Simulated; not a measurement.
Results of a calculation; reference values are marked as such.
Species: No LV. Configuration: [Kr] 4d10 4f2 (the NIST ground configuration). Level of theory: non-relativistic Kohn-Sham, LDA (Slater exchange, Perdew-Wang correlation), spin-unpolarised, spherical densities, point nucleus; relativity is left out, which matters for an element this heavy (a radial shooting solver on a logarithmic mesh with Libxc functionals).

Unscreened Slater integrals over Kohn-Sham orbitals (eV).

\begin{tabular}{lr}
integral & value \\ \hline
F0(4f,4f) & 96.880 \\
F2(4f,4f) & 52.480 \\
F4(4f,4f) & 34.561 \\
F6(4f,4f) & 25.393 \\
F0(4f,4d) & 90.349 \\
F2(4f,4d) & 44.716 \\
F4(4f,4d) & 28.885 \\
G1(4f,4d) & 43.044 \\
G3(4f,4d) & 30.520 \\
G5(4f,4d) & 22.679 \\
F0(4f,4p) & 87.907 \\
F2(4f,4p) & 43.180 \\
G2(4f,4p) & 30.616 \\
G4(4f,4p) & 23.241 \\
F0(4f,4s) & 87.077 \\
G3(4f,4s) & 25.321 \\
F0(4d,4d) & 86.644 \\
F2(4d,4d) & 44.244 \\
F4(4d,4d) & 30.179 \\
F0(4d,4p) & 84.522 \\
F2(4d,4p) & 43.169 \\
G1(4d,4p) & 51.855 \\
G3(4d,4p) & 33.691 \\
F0(4d,4s) & 83.754 \\
G2(4d,4s) & 39.194 \\
F0(4p,4p) & 82.881 \\
F2(4p,4p) & 43.265 \\
F0(4p,4s) & 82.179 \\
G1(4p,4s) & 55.130 \\
F0(4s,4s) & 81.561 \\
\end{tabular}

Derived for the open shells (J is the average intra-shell exchange parameter used in DFT+U). 4f: F4/F2 = 0.659, F6/F2 = 0.484, J = (286 F2 + 195 F4 + 250 F6)/6435 = 4.366 eV.

Cost: the run behind this needed 0.08 s of wall time on one thread (processor not recorded).
